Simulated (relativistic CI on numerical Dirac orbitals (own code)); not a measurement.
Calculated levels, Cf LXXX

These numbers are calculated, not measured: Dirac-Coulomb-Breit CI, separate exchange-only KLI orbitals for each configuration, model QED (radiative potential, 1s self-energy scaled to tabulated hydrogen-like ionisation energies), unscaled Slater integrals (own radial code, finite nucleus).

Configuration list (outside the closed core [Ne]): 3s2 3p6 3d, 3s2 3p5 3d2, 3s 3p6 3d2, 3s2 3p6 4s, 3s2 3p6 4p, 3s2 3p6 4d, 3s2 3p5 3d 4s, 3s2 3p6 4f, 3s2 3p5 3d 4p, 3s2 3p5 3d 4d, 3s2 3p5 3d 4f, 3s 3p6 3d 4s, 3s2 3p6 5s, 3s 3p6 3d 4p, 3p6 3d2 4p, 3s2 3p6 5p, 3s2 3p6 5d, 3s2 3p6 5f, 3s 3p6 3d 4d, 3s2 3p6 5g, 3s 3p6 3d 4f, 3p6 3d3, 3p5 3d4, 3p5 3d3 4s, 3p6 3d2 4s, 3p5 3d2 4s2, 3p6 3d2 4d, 3p5 3d3 4d, 3p5 3d2 4s 4d. Double excitations out of closed p, d and f shells are left out; levels of such configurations are missing from the list, as are those of other unlisted configurations, and high levels can miss mixing partners. These lack a partner that the ground configuration has and come out too high: 3s2 3p5 3d 4p, 3s2 3p5 3d 4f.

The lowest level is 3s2 3p6 3d 2D_3/2, with 100 % of that term; Hund's rules for 3s2 3p6 3d give 2D with J = 3/2, in agreement.

```tsv
No.	Configuration	Term	J	E (eV)	%	Next component (%)
1	3s2 3p6 3d	2D	3/2	0.00	100	
2	3s2 3p6 3d	2D	5/2	284.71	100	
3	3p5 3d2(3F)	4D°	3/2	369.12	34	27 4F°
4	3p5 3d2(3F)	4D°	1/2	376.12	75	22 2P°
5	3p5 3d2(3F)	4F°	5/2	379.16	31	24 2D°
6	3p5 3d2(3F)	2G°	7/2	380.43	36	28 2F°
7	3p5 3d2(1S)	2P°	3/2	417.64	37	18 4P°
8	3p5 3d2(3F)	4D°	5/2	644.41	48	23 2F°
9	3p5 3d2(3F)	4G°	9/2	648.89	69	21 2G°
10	3p5 3d2(3F)	4F°	7/2	655.14	49	24 4D°
11	3p5 3d2(3F)	4D°	3/2	662.04	49	33 2D°
12	3p5 3d2(1G)	2H°	11/2	663.78	76	24 4G°
13	3p5 3d2(3P)	4P°	5/2	663.80	40	29 2F°
14	3p5 3d2(3F)	2G°	7/2	666.95	42	30 2F°
15	3p5 3d2(3P)	2S°	1/2	678.09	36	29 4P°
16	3p5 3d2(1G)	2F°	7/2	683.72	36	35 2G°
17	3p5 3d2(3P)	4D°	5/2	686.47	50	38 2D°
18	3p5 3d2(1G)	2G°	9/2	689.98	65	21 2H°
19	3p5 3d2(3P)	4S°	3/2	692.54	38	29 2D°
20	3p5 3d2(3F)	2D°	3/2	719.11	48	23 4F°
21	3p5 3d2(1G)	2F°	5/2	726.64	81	12 2D°
22	3p5 3d2(3P)	2P°	1/2	734.84	74	20 4D°
23	3p5 3d2(3F)	4G°	11/2	931.85	76	24 2H°
24	3p5 3d2(1D)	2D°	5/2	945.17	53	19 2F°
25	3p5 3d2(3F)	4F°	9/2	947.67	52	41 2G°
26	3p5 3d2(1D)	2F°	7/2	953.47	51	41 4D°
27	3p5 3d2(1D)	2P°	1/2	964.80	60	26 2S°
28	3p5 3d2(3F)	2F°	7/2	984.77	47	32 4D°
29	3p5 3d2(1S)	2P°	3/2	998.95	51	27 2D°
30	3p5 3d2(3F)	2D°	5/2	1013.62	58	15 2F°
```

Energies count from the lowest computed level; ° marks odd parity. Percentages are summed over parent terms; the parents shown are those of the largest component, closed shells are left out there.

The mean weight of the leading LS term, summed over parents, in these 30 levels is 55 %, and that of the leading jj configuration (from the same eigenvectors) 100 %, so jj coupling describes them better and the LS labels are nominal.

At this charge energies of transitions that change n are usually good to better than 1 %, and those within a shell (Δn = 0) to a few per cent.

LS names give the leading component of a level, which can be under half, so a name can repeat, a term be missing and a line seem to break the LS rules.

Time and hardware: the calculation behind this took 2.8 s on one thread of Arm Neoverse V2. The host was shared, so the time is rough.
